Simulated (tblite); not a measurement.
Species: C₅H₁₁Si₂ (doublet state).
Z-matrix (Å and degrees, GFN2-xTB geometry), rows numbered from 1:
```
C 
C   1  1.3246
C   2  1.4968  1  121.54
Si  2  1.8936  1  122.05  3  -179.50
C   4  1.8774  2  113.50  1   136.78
Si  5  1.8742  4   96.54  2   109.53
C   6  1.9208  5   84.99  4     4.09
H   1  1.0771  2  121.96  3   179.53
H   1  1.0808  2  122.22  3    -0.44
H   3  1.0890  2  111.50  1     4.55
H   3  1.0886  2  110.36  1   125.75
H   3  1.0895  2  109.69  1  -116.22
H   4  1.4692  2  109.07  1     3.50
H   5  1.0791  4  131.40  2   -81.82
H   6  1.4686  5  115.37  4  -110.42
H   6  1.4673  5  116.37  4   120.16
H   7  1.0867  4  115.42  2    10.71
H   7  1.0864  4  113.12  2   133.50
```

Structure optimised with GFN2-xTB, isolated species. This method treats the open shell by occupation alone, without spin polarisation.

Masses are those of the commonest isotopes; rigid-rotor values at the optimised geometry. The values belong to one conformer with, in the numbering `[CH2:1]=[C:2]([CH3:3])[Si@H:4]1[CH:5][SiH2:6][CH2:7]1`, C1–C2–Si4–C5 137°.

What are A, B and C (cm⁻¹)?

Ia = 141.79, Ib = 465.34, Ic = 499.25 u·Å²; 505379 MHz·u·Å²/I gives 3564, 1086 and 1012 MHz, that is A = 0.11889, B = 0.03623, C = 0.03377 cm⁻¹.

Classify the top.

A near-prolate asymmetric top. Ray's parameter κ = (2B − A − C)/(A − C) = -0.942; −1 is the prolate and +1 the oblate limit.

What does the inertial defect say?

Not planar: Δ = Ic − Ia − Ib = -107.89 u·Å². For a rigid frame Δ = −2 Σ m c², so Σ m c² = 53.94 u·Å² lies off the ab plane: 14.62 from hydrogen and 39.32 from heavier atoms. The atom farthest from that plane is 2.36 Å away.

Give the other two planar moments, Paa and Pbb, and the rms extents of the mass along the axes.

Paa = Σ m a² = (Ib + Ic − Ia)/2 = 411.40 and Pbb = Σ m b² = (Ia + Ic − Ib)/2 = 87.85 u·Å². With the mass M = 127.04 u, the rms extents √(P/M) along a, b and c are 1.80, 0.83, 0.65 Å.

Give the coordinates in the principal-axis frame, origin at the centre of mass.

The sense of each axis is arbitrary; atoms in the order of the calculation.
```json
{"atom": "C1", "mass (u)": "12.000", "a (Å)": "-3.026", "b (Å)": "0.410", "c (Å)": "-0.021"}
{"atom": "C2", "mass (u)": "12.000", "a (Å)": "-1.829", "b (Å)": "-0.157", "c (Å)": "-0.011"}
{"atom": "C3", "mass (u)": "12.000", "a (Å)": "-1.665", "b (Å)": "-1.643", "c (Å)": "-0.080"}
{"atom": "Si4", "mass (u)": "27.977", "a (Å)": "-0.237", "b (Å)": "0.861", "c (Å)": "0.106"}
{"atom": "C5", "mass (u)": "12.000", "a (Å)": "1.028", "b (Å)": "0.140", "c (Å)": "1.291"}
{"atom": "Si6", "mass (u)": "27.977", "a (Å)": "2.255", "b (Å)": "-0.409", "c (Å)": "-0.014"}
{"atom": "C7", "mass (u)": "12.000", "a (Å)": "1.057", "b (Å)": "0.435", "c (Å)": "-1.256"}
{"atom": "H8", "mass (u)": "1.008", "a (Å)": "-3.152", "b (Å)": "1.478", "c (Å)": "0.036"}
{"atom": "H9", "mass (u)": "1.008", "a (Å)": "-3.937", "b (Å)": "-0.169", "c (Å)": "-0.087"}
{"atom": "H10", "mass (u)": "1.008", "a (Å)": "-2.623", "b (Å)": "-2.144", "c (Å)": "-0.217"}
{"atom": "H11", "mass (u)": "1.008", "a (Å)": "-1.005", "b (Å)": "-1.913", "c (Å)": "-0.902"}
{"atom": "H12", "mass (u)": "1.008", "a (Å)": "-1.205", "b (Å)": "-2.005", "c (Å)": "0.838"}
{"atom": "H13", "mass (u)": "1.008", "a (Å)": "-0.584", "b (Å)": "2.280", "c (Å)": "0.261"}
{"atom": "H14", "mass (u)": "1.008", "a (Å)": "1.119", "b (Å)": "0.207", "c (Å)": "2.364"}
{"atom": "H15", "mass (u)": "1.008", "a (Å)": "2.380", "b (Å)": "-1.862", "c (Å)": "-0.189"}
{"atom": "H16", "mass (u)": "1.008", "a (Å)": "3.598", "b (Å)": "0.176", "c (Å)": "0.066"}
{"atom": "H17", "mass (u)": "1.008", "a (Å)": "0.696", "b (Å)": "-0.202", "c (Å)": "-2.059"}
{"atom": "H18", "mass (u)": "1.008", "a (Å)": "1.482", "b (Å)": "1.314", "c (Å)": "-1.731"}
```

Where do the levels up to J = 4 lie, in MHz?

Above 0(0,0):
J = 1: 1(0,1) 2098, 1(1,1) 4576, 1(1,0) 4650
J = 2: 2(0,2) 6293, 2(1,2) 8699, 2(1,1) 8921, 2(2,1) 16355, 2(2,0) 16357
J = 3: 3(0,3) 12582, 3(1,3) 14883, 3(1,2) 15325, 3(2,2) 22650, 3(2,1) 22658, 3(3,1) 35226, 3(3,0) 35226
J = 4: 4(0,4) 20959, 4(1,4) 23125, 4(1,3) 23863, 4(2,3) 31042, 4(2,2) 31066, 4(3,2) 43623, 4(3,1) 43623, 4(4,1) 61225, 4(4,0) 61225
Those of J = 1 are B + C, A + C and A + B.

For this open shell read J as N, the rotation without spin; fine and hyperfine splittings come on top. Its GFN2-xTB frequencies are all real (lowest 31 cm⁻¹). Zero-point vibration and centrifugal distortion are left out.

These are computed values.

Wall times with 18 atoms in the input: GFN2-xTB harmonic vibrations run, 1.1 s; GFN2-xTB geometry optimisation, 2.9 s. They ran on one thread of AMD EPYC. This isn't a like-for-like benchmark. The hosts were shared with other jobs.
